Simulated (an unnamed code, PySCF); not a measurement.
Molecule: ammonia with 1 HF, sum formula NH₄F, charge 0, multiplicity 1. 
Geometry from a B3LYP-D3(BJ)/def2-TZVP (unnamed code) optimisation:
```xyz
6

N      0.1284     1.0294    -0.6349
H     -0.2045     0.9143    -1.5858
H     -0.3964     1.7863    -0.2109
H      1.1015     1.3113    -0.6779
F     -0.1501    -1.2032     0.7421
H     -0.0485    -0.3888     0.2398
```
Charge 0, spin multiplicity 1.

Wanted: atomisation energy (electronic, to ground-state atoms), in kcal/mol. Cores are frozen in the correlated levels unless marked. UHF or UKS for open shells. No spin-orbit coupling. Non-relativistic unless marked X2C. The coupled-cluster limit lacks core correlation, which all-electron functionals hold. Basis-set limits of correlation are two-point, X^-3; Hartree-Fock from the larger set.

```csv
level,program,atomisation energy (kcal/mol)
BP86/def2-TZVPD,PySCF,466.8
PW6B95-D3(BJ)/def2-TZVPD,PySCF + dftd3,447.3
wB97X/def2-TZVPD,unnamed code,___
X2C-CCSD(T)/cc-pVTZ-DK,unnamed code,437.3
"CCSD(T)/CBS(cc-pVTZ,cc-pVQZ)",unnamed code,___
```

Q: Fill in the missing entries.

A: 
- wB97X/def2-TZVPD, atomisation energy (kcal/mol): 446.3
- CCSD(T)/CBS(cc-pVTZ,cc-pVQZ), atomisation energy (kcal/mol): 451.6
